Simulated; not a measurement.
The structure below was handed to an optimiser as a first guess. NbO, multiplicity 4.

```xyz
2

Nb     0.0252     0.0276    -1.0457
O     -0.0252    -0.0276     1.0457
```
Charge 0, spin multiplicity 4.

### Question
What does the optimisation end at, by r2SCAN/def2-TZVP with def2 ECPs, unrestricted?

### Answer
After 4 energy evaluations the energy has fallen by 207.1 kJ/mol and the intended bonds are there. The end point (C∞v): minimum.

Final geometry:
```xyz
2

Nb     0.0203     0.0223    -0.8434
O     -0.0203    -0.0223     0.8434
```

No other multiplicity that converged ends lower. At the end point <S²> = 3.78. Spin–orbit coupling is left out, which matters for heavy atoms. Bonds are judged by distance (1.2 times the sum of covalent radii, 1.32 for bridging hydrogen, 1.5 where pieces are held stiffly; atoms across a flat four-ring of two O, N, S or halogen bridges, and doubly bridged s-block atoms, are not joined).
